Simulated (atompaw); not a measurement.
## What the settings do to the PAW (atompaw) potential of At

Base potential:

```
Element                 : astatine
Generator               : atompaw 4.2.0.5
Type                    : PAW
Functional              : PBE
Relativity              : scalar-relativistic
Frozen core             : [Xe] 4f14
Valence charge          : 17
Reference configuration : 5d10 6s2 6p3.5 (charge +1.5)
Partial waves           : 6s (bound): rc 1.70 bohr; 6s channel at 0.25 Ry: rc 2.50 bohr; 6p (bound): rc 2.50 bohr; 6p channel at -1 Ry: rc 2.50 bohr; 5d (bound): rc 1.75 bohr; 5d channel at -0.45 Ry: rc 2.50 bohr
Local potential         : bessel scheme, radius 2.10 bohr
Core correction         : smooth core density matched at 1.25 bohr
Augmentation charge     : sinc compensation charge, radius 2.15 bohr; PAW radius 2.50 bohr; waves and projectors: custom rrkj gramschmidtortho
```

Cutoffs, loose and tight: the cutoffs (Ry, on a coarse ladder) from which the occupation-weighted sum of valence levels, in a spherical-Bessel basis at the reference potential, stays within 10 and 1 mRy of its value at 400 Ry. They see the waves, projectors and local potential, not the compensation charge or the core. A dash means not determined.

A true bound ghost makes a file unfit for plane-wave use even where its test errors are small: the radial tests pick states by their node count and pass the ghost by.

| change | outcome | cutoff, loose | cutoff, tight | bound ghosts |
| --- | --- | --- | --- | --- |
| base | generated | 50 Ry | 80 Ry | none |
| all radii scaled by about 0.85 (s 1.44, p 2.12, d 1.48 bohr); local potential bessel scheme, radius 1.78 bohr; augmentation sinc compensation charge, radius 1.82 bohr; PAW radius 2.12 bohr; waves and projectors: custom rrkj gramschmidtortho; core correction smooth core density matched at 1.06 bohr | failed: atompaw: The overlap operator has at least one negative eigenvalue! | – | – | – |
| wave 6s (bound): rc 1.70 bohr becomes 6s (bound): rc 1.28 bohr | failed: atompaw: The overlap operator has at least one negative eigenvalue! | – | – | – |
| augmentation sinc compensation charge, radius 2.15 bohr; PAW radius 2.50 bohr; waves and projectors: custom polynom gramschmidtortho | failed: atompaw: The overlap operator has at least one negative eigenvalue! | – | – | – |
| reference 5d10 6s2 6p4.75 | generated | 50 Ry | 80 Ry | none |
| wave 6s channel at 0.25 Ry: rc 2.50 bohr becomes 6s channel at 0.25 Ry: rc 1.98 bohr | generated | 50 Ry | 80 Ry | none |

Problem. What comes out with this change to the base: core [Xe] 4f14 5d10, valence charge 7; reference 6s1 6p6; waves now 6s (bound): rc 1.80 bohr; 6s channel at 3.5 Ry: rc 1.45 bohr; 6p (bound): rc 1.80 bohr; 6p channel at -0.05 Ry: rc 1.80 bohr; local potential bessel scheme, radius 1.35 bohr; core correction smooth core density matched at 1.20 bohr; augmentation sinc compensation charge, radius 1.35 bohr; PAW radius 1.80 bohr; waves and projectors: custom rrkj gramschmidtortho?

Solution. outcome: generated; cutoff, loose: 18 Ry; cutoff, tight: 35 Ry; bound ghosts: p, s, d.

Time and hardware: 7 timed runs behind this (3 unconverged or failed) lasted 18 to 66 s of wall time each (median 23 s), on one thread (processor not recorded).
